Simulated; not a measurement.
Reaction (cleavage of the B–Si bond): `B[SiH2]C=N` + `N#CO` → `BOC#N` + `N=C[SiH3]`

Program: an electronic-structure code. Geometries: PBE0-D4/def2-TZVP. ΔE: electronic, gas phase. CCSD(T)/CBS adds triple-zeta CCSD(T) − MP2 to the extrapolated MP2 energy (def2 sets, frozen cores). This one scheme is used for every species. Functionals use def2-TZVPP. HSE06 is defined as in plane-wave codes. One conformer a species, not always the lowest.

`B[SiH2]C=N`:

Cartesian coordinates in Å:
```
B 0.336 -1.569 -1.099
Si -0.640 -0.270 0.079
C 0.528 0.994 0.876
N 0.447 2.256 0.774
H 1.397 -2.000 -0.753
H -0.113 -1.964 -2.133
H -1.246 -1.104 1.164
H -1.722 0.511 -0.585
H 1.368 0.614 1.474
H -0.356 2.531 0.203
```

`N#CO`:

```xyz
4

N    -1.576   -0.295   -0.204
C    -0.489    0.024    0.009
O     0.703    0.435    0.284
H     1.362   -0.164   -0.089
```

`BOC#N`:

Cartesian coordinates in Å:
```
B -0.926 -0.360 0.086
O 0.435 -0.590 0.014
C 1.295 0.361 -0.110
N 2.109 1.169 -0.221
H -1.326 0.759 0.031
H -1.587 -1.340 0.199
```

`N=C[SiH3]`:

Z-matrix (Å, degrees):
```
Si
C 1 1.889
H 1 1.488 2 108.9
H 1 1.481 2 109.8 3 -121.3
H 1 1.488 2 108.9 3 117.3
N 2 1.269 1 119.7 3 121.5
H 2 1.102 1 118.3 3 -58.6
H 6 1.023 2 111.5 1 180.0
```

```json
{"level": "LDA (SPW92)", "ΔE (kJ/mol)": "-135.8"}
{"level": "PBE0-D4", "ΔE (kJ/mol)": "-134.5"}
{"level": "HSE06", "ΔE (kJ/mol)": "-135.5"}
{"level": "BHLYP", "ΔE (kJ/mol)": "-155.6"}
{"level": "LC-ωPBE", "ΔE (kJ/mol)": "-140.5"}
{"level": "MP2/def2-QZVPP", "ΔE (kJ/mol)": "-153.2"}
{"level": "MP2/CBS(def2)", "ΔE (kJ/mol)": "-152.5"}
{"level": "CCSD/CBS(def2)", "ΔE (kJ/mol)": "-147.5"}
```

**Question.** What does CCSD(T)/CBS give? (An estimate is asked.)

**Answer.** Computed: -146.5 kJ/mol. The listed levels differ from it by 10.7, 12.0, 11.0, -9.1, 6.0, -6.7, -6.0, -1.0 kJ/mol.

Largest T1 diagnostic among the species: 0.016.

Leaving LDA and LC-ωPBE aside and taking each functional with its dispersion term where it has one, the values, not all of them listed here, spread over 24.8 kJ/mol, from CAM-B3LYP-D4 to revPBE-D4. LDA lies −4.6 kJ/mol from PBE without D4. From PBE to PBE0 (25 % exact exchange), in def2-TZVPP and without D4, ΔE moves by −4.5 kJ/mol. At CCSD(T), def2-SVP lies −15.4 kJ/mol from the extrapolated value and def2-TZVPP −0.7 kJ/mol.

CCSD(T)/CBS has its own doubt, a few kJ/mol and more with outer-core shells, so smaller differences from it don't rank the levels.

Wall-clock times of runs on species here (4 to 10 atoms): revPBE-D4/def2-TZVPP single point (4 runs), 1.2 to 2 s each; LC-wPBE/def2-TZVPP single point (4 runs), 1.2 to 2.6 s each; CAM-B3LYP-D4/def2-TZVPP single point (4 runs), 1.7 to 3 s each; MP2/def2-QZVPP single point (3 runs), 9 to 21 s each; CCSD(T)/def2-TZVPP single point (4 runs), 6.6 to 63 s each; PBE0-D4/def2-TZVP vibrational analysis (4 runs), 22 s to 2 min each. They ran on 2 threads of various AMD EPYC and Arm Neoverse processors. The hosts were shared with other jobs. The program was a development build.
